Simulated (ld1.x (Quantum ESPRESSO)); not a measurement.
# Logarithmic derivatives: Fr, TM semilocal

* Element: francium (Fr)
* Generator: ld1.x (Quantum ESPRESSO) 7.5
* Type: norm-conserving Troullier–Martins (semilocal form)
* Functional: BLYP
* Relativity: scalar-relativistic
* Frozen core: [Xe] 4f14 5d10
* Valence charge: 9
* Reference configuration: 6s2 6p6 6d0 7s0.5 7p0 (charge +0.5)
* Partial waves: 6s (bound): rc 2.50 bohr; 6p (bound): rc 2.60 bohr; 6d (bound, empty): rc 3.55 bohr
* Local potential: the d channel
* Core correction: a·sin(br)/r model core inside 1.50 bohr

Occupied shells without a wave of their own: 7s. They enter only through the test configuration that unscreens the potential, and ld1.x also counts them in the model core charge.

The phase is arctan(r·u′/u) with u = r·R(r), unwrapped; energies in Ry, scanned from -4 to 5 Ry. A pole is an energy at which the radial function vanishes at the test radius. The pseudo phase is shifted by a multiple of π to meet the all-electron one at the reference energy, and phase errors are pseudo minus all-electron; the curves can meet again beyond the range given. Levels narrower than the energy grid can be missing from the lists of poles.

Problem. For each channel, where are the poles, and over which energies does the pseudopotential scatter like the atom?

Solution.

```tsv
channel	radius (bohr)	reference energy (Ry)	poles, all-electron	poles, pseudo	unbroken range about the reference energy with phases within 0.05 rad	phase error 1 Ry above the reference energy (rad)
s	3.87	-2.26	-2.23, 1.28	-2.23, 0.85, 4.05	below -0.6	-0.005
p	3.87	-1.06	-0.93, 2.37	-0.93, 2.14	below 0.3	-0.009
d	3.87	-0.14	0.60, 4.16	0.60, 3.81	below 1.6	-0.006
```

A Bessel basis up to 400 Ry misses an occupied level by 0.02 Ry, so cutoffs and ghosts were not judged. ld1.x takes every shell without a wave as core, so the model core holds the 7s electrons as well and exchange and correlation see them twice. This cancels in the reference configuration, but the file is broken for other ones, and its errors say nothing about a proper core correction.

Phases in the s channel:

```csv
E (Ry),all-electron,pseudo
-4.00,1.427,1.427
-3.52,1.414,1.414
-3.04,1.395,1.395
-2.56,1.355,1.354
-2.08,-1.730,-1.731
-1.60,-1.804,-1.806
-1.12,-1.886,-1.893
-0.64,-2.082,-2.125
-0.16,-3.099,-3.562
0.32,-4.375,-4.514
0.80,-4.615,-4.701
1.28,-4.713,-4.810
1.76,-4.780,-4.965
2.24,-4.852,-5.809
2.72,-4.975,-7.530
3.20,-5.413,-7.738
3.68,-7.200,-7.815
4.16,-7.623,-7.865
4.64,-7.736,-7.910
```

Timing: the calculation behind this took 5.3 s on one thread (processor not recorded).
